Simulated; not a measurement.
Mg(CN)2 (MgC₂N₂). The state is a singlet with charge 0. Geometry PBE0-D4/def2-SVP, basis def2-TZVP.

| run | HOMO (eV) | LUMO (eV) |
| --- | --- | --- |
| A | -9.38 | -2.22 |
| B | -11.24 | -1.09 |
| C | -12.75 | 0.38 |
| D | -8.50 | -2.26 |
| E | -9.98 | -1.65 |
| F | -9.79 | -1.86 |

HSE06 is defined as in plane-wave codes, on full-range PBE exchange.

Q: The runs used CAM-B3LYP, HF, HSE06, PBE0, r2SCAN, r2SCAN0. Estimate which is which.

A: A HSE06 (range-separated); B CAM-B3LYP (range-separated); C HF (100 % exact exchange); D r2SCAN (0 % exact exchange); E r2SCAN0 (25 % exact exchange); F PBE0 (25 % exact exchange). Exact exchange lowers occupied and raises empty levels; among semilocal functionals meta-GGAs tend to open the gap a little, and such runs are hard to tell apart. The gap grows from 6.24 eV (r2SCAN) to 13.13 eV (HF).

Cost: 6 timed runs behind this (inputs of 5 atoms) needed 0.8 to 1.7 s of wall time each (median 1.3 s), on 4 threads of AMD EPYC 7B13. Of these: PBE0-D4/def2-TZVP single point, 1.4 s. The hosts were shared, and the program was a development build.
